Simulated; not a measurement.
One change: `C[CH2][GeH2][NH2]` becomes `B[CH2][GeH2][NH2]`.

PBE0-D4/def2-TZVP geometries, multiplicity 1. Each molecule was computed in one conformer, which needn't be the lowest.

Scalar relativity is left out up to krypton.

```json
{"property": "LUMO energy (ωB97M-V/def2-TZVPP) / eV", "`C[CH2][GeH2][NH2]`": "2.08"}
{"property": "HOMO energy (B3LYP/def2-TZVPP) / eV", "`C[CH2][GeH2][NH2]`": "-6.74"}
{"property": "size of the dipole moment (ωB97M-V/def2-TZVPP) / D", "`C[CH2][GeH2][NH2]`": "1.65"}
{"property": "HOMO energy (PBE0/def2-TZVPP) / eV", "`C[CH2][GeH2][NH2]`": "-6.97"}
{"property": "size of the dipole moment (PBE/def2-TZVPP) / D", "`C[CH2][GeH2][NH2]`": "1.61"}
{"property": "LUMO energy (PBE0/def2-TZVPP) / eV", "`C[CH2][GeH2][NH2]`": "0.60"}
```

(1) Give the same properties after the change, and the shifts. (An estimate is asked.)

Results:

(1) Computed: 
```
                                          property  `B[CH2][GeH2][NH2]`  shift
             LUMO energy (ωB97M-V/def2-TZVPP) / eV                 0.98  -1.10
               HOMO energy (B3LYP/def2-TZVPP) / eV                -7.22  -0.48
size of the dipole moment (ωB97M-V/def2-TZVPP) / D                 2.15   0.50
                HOMO energy (PBE0/def2-TZVPP) / eV                -7.46  -0.49
    size of the dipole moment (PBE/def2-TZVPP) / D                 2.29   0.68
                LUMO energy (PBE0/def2-TZVPP) / eV                -0.90  -1.50
```

With PBE0 the HOMO falls by 0.49 eV and the LUMO falls by 1.50 eV, so the gap narrows by about 1.01 eV. PBE moves the HOMO by -0.47 eV and ωB97M-V by -0.50 eV. Dipoles are sizes alone; their direction can turn.

Positive LUMOs are unbound, so they and the gaps depend on the basis.

B3LYP here is the variant with VWN-RPA as its local correlation; programs differ in this.

Wall times of runs on species here (12 to 13 atoms): PBE0-D4/def2-TZVPP single point (2 runs), 3.2 to 4 s each; B97M-V/def2-TZVPP single point, 13 s; wB97M-V/def2-TZVPP single point (2 runs), 13 to 16 s each; PBE0-D4/def2-TZVP relaxation (2 runs), 25 to 30 s each; PBE0-D4/def2-TZVP vibrational analysis, 3.6 min. They ran on 4 threads of Arm Neoverse V1. The hosts were shared, so the times are rough. The program was a development build.
